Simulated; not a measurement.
Calculated with an electronic-structure code (gas phase, PBE0-D4/def2-TZVP geometries, no zero-point term in ΔE). CCSD(T)/CBS adds triple-zeta CCSD(T) − MP2 to the extrapolated MP2 energy (def2 sets, frozen cores). Each species was taken in one conformer, which may not be the lowest.

`C=C[SiH](O)Cl` + `O[C@@H](F)[Si@H](O)F` → `C=C[Si@@H](O)[Si@@H](O)F` + `OC(F)Cl`  (formal exchange of groups at the Si–Cl bond)

`C=C[SiH](O)Cl`:

Cartesian coordinates in Å:
```
C 1.522 0.682 0.027
C 0.854 -0.455 -0.149
Si -0.953 -0.603 0.213
O -1.646 0.856 0.472
Cl -1.823 -1.546 -1.401
H 2.584 0.769 -0.183
H 1.031 1.578 0.397
H 1.391 -1.328 -0.517
H -1.251 -1.413 1.410
H -1.708 1.460 -0.270
```

`O[C@@H](F)[Si@H](O)F`:

Cartesian coordinates in Å:
```
O 0.982 0.876 1.185
C 0.577 0.858 -0.137
F 1.685 0.889 -0.983
Si -0.449 -0.696 -0.526
O -1.945 -0.579 0.101
F 0.384 -1.856 0.201
H 1.374 0.023 1.403
H 0.033 1.794 -0.300
H -0.593 -1.026 -1.953
H -2.050 -0.284 1.008
```

`C=C[Si@@H](O)[Si@@H](O)F`:

```xyz
14

C     2.562   -0.477   -0.034
C     1.571    0.335   -0.393
Si   -0.120   -0.276   -0.829
O    -0.030   -1.927   -0.855
Si   -1.678    0.421    0.789
O    -1.892    2.035    0.601
F    -3.066   -0.356    0.536
H     2.425   -1.553    0.006
H     3.548   -0.103    0.227
H     1.755    1.408   -0.420
H    -0.545    0.273   -2.150
H    -0.848   -2.414   -0.968
H    -1.330    0.110    2.204
H    -2.351    2.524    1.286
```

`OC(F)Cl`:

Z-matrix (Å, degrees):
```
C
F 1 1.357
Cl 1 1.794 2 106.8
O 1 1.346 2 111.5 3 -123.2
H 1 1.088 2 109.3 3 116.1
H 4 0.965 1 109.3 2 64.5
```

```json
{"species": "`C=C[SiH](O)Cl`", "CCSD/CBS(def2) energy (Eh)": "-903.19556"}
{"species": "`O[C@@H](F)[Si@H](O)F`", "CCSD/CBS(def2) energy (Eh)": "-679.53982"}
{"species": "`C=C[Si@@H](O)[Si@@H](O)F`", "CCSD/CBS(def2) energy (Eh)": "-908.71475"}
{"species": "`OC(F)Cl`", "CCSD/CBS(def2) energy (Eh)": "-673.96092"}
```

Problem. Work out ΔE.

Solution. ΔE = (-908.71475) + (-673.96092) − (-903.19556) − (-679.53982) = 0.05971 Eh = +156.8 kJ/mol. CCSD(T)/CBS gives +154.2 kJ/mol.

Largest T1 diagnostic among the species: 0.012.

From PBE to PBE0 (25 % exact exchange), in def2-TZVPP and without D4, ΔE moves by +8.1 kJ/mol.

Wall-clock times of runs on species here (6 to 14 atoms): PBE0-D4/def2-TZVPP single point (4 runs), 1.7 to 3 s each on 2 to 4 threads, plus one NVIDIA H100 GPU for one of the runs; PBE0-D4/def2-TZVP relaxation (4 runs), 13 to 58 s each on 2 to 4 threads, plus one NVIDIA H100 GPU for one of the runs; CCSD(T)/def2-TZVPP single point (4 runs), 15 s to 4.1 min each on 2 to 4 threads, plus one NVIDIA H100 GPU for one of the runs; PBE0-D4/def2-TZVP vibrational analysis (3 runs), 47 s to 1.9 min each on 2 to 4 threads. They ran on various AMD EPYC and Arm Neoverse processors (where recorded). Some hosts and some GPUs were shared with other jobs. The program was a development build.
